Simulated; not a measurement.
Values are calculated unless marked as measured or tabulated.
Task: Th II, configuration [Rn] 7s2 7p1 (not the ground configuration). Code: a radial shooting solver on a logarithmic mesh with Libxc functionals. Model: Dirac Kohn-Sham, LDA (Slater exchange, Perdew-Wang correlation), spin-unpolarised, spherical densities, finite nucleus; open shells fill j = l - 1/2 first; Fermi nuclear charge, rms radius 5.7848 fm. Some entries of the table are withheld. Estimate them.

orbital  occ.  eigenvalue (hartree)  <r> (bohr)
1s1/2       2             -4027.465     0.01412
2s1/2       2             -746.4572     0.05851
2p1/2       2             -720.1650     0.04747
2p3/2       4             -594.1526     0.05742
3s1/2       2             -187.3168      0.1522
3p1/2       2                   (1)      0.1431
3p3/2       4                   (2)      0.1611
3d3/2       4             -126.6293      0.1390
3d5/2       6             -120.7017      0.1444
4s1/2       2             -47.32439      0.3319
4p1/2       2             -41.86910      0.3304
4p3/2       4             -34.42262      0.3667
4d3/2       4             -25.59530      0.3645
4d5/2       6             -24.21719      0.3755
4f5/2       6             -12.62626      0.3677
4f7/2       8             -12.27486      0.3732
5s1/2       2             -10.71849      0.6980
5p1/2       2              -8.63089      0.7282
5p3/2       4              -6.91292      0.8078
5d3/2       4                   (3)         (4)
5d5/2       6                   (5)         (6)
6s1/2       2              -2.04352         (7)
6p1/2       2                   (8)       1.698
6p3/2       4                   (9)       1.910
7s1/2       2              -0.41692        (10)
7p1/2       1              -0.28230       4.274
7p3/2       0              -0.23921       4.749

Result: 
(1) 3p1/2 eigenvalue (hartree): -175.1867
(2) 3p3/2 eigenvalue (hartree): -146.3319
(3) 5d3/2 eigenvalue (hartree): -3.84377
(4) 5d3/2 <r> (bohr): 0.9135
(5) 5d5/2 eigenvalue (hartree): -3.59117
(6) 5d5/2 <r> (bohr): 0.9421
(7) 6s1/2 <r> (bohr): 1.528
(8) 6p1/2 eigenvalue (hartree): -1.43268
(9) 6p3/2 eigenvalue (hartree): -1.13163
(10) 7s1/2 <r> (bohr): 3.607

Time and hardware: the run behind this took 0.24 s of wall time on one thread (processor not recorded).
